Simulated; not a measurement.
Results at the PBE0-D4/def2-TZVP geometry: HOMO–LUMO gap (ωB97M-V/def2-TZVPP) 11.17 eV; LUMO energy (PBE/def2-TZVPP) -1.09 eV; HOMO energy (ωB97M-V/def2-TZVPP) -9.20 eV.

Each molecule was computed in one conformer, which needn't be the lowest.

Q: Which molecule gave them?
A. `C=C1CCCC1=C`
B. `C=CC1(C=C)CC1`
C. `C=CC(C=C)=CC`
D. `CC1(C)C=CC=C1`

A: B. The others give `C=CC(C=C)=CC`: 9.50, -1.73, -8.28; `C=C1CCCC1=C`: 9.64, -1.86, -8.57; `CC1(C)C=CC=C1`: 9.93, -1.51, -8.45.

Wall times of runs on species here: PBE0-D4/def2-TZVP relaxation (4 runs), 10 to 60 s each. They ran on one NVIDIA H100 GPU, with 2 threads of AMD EPYC 7R13. Shared hosts and GPUs; development build.
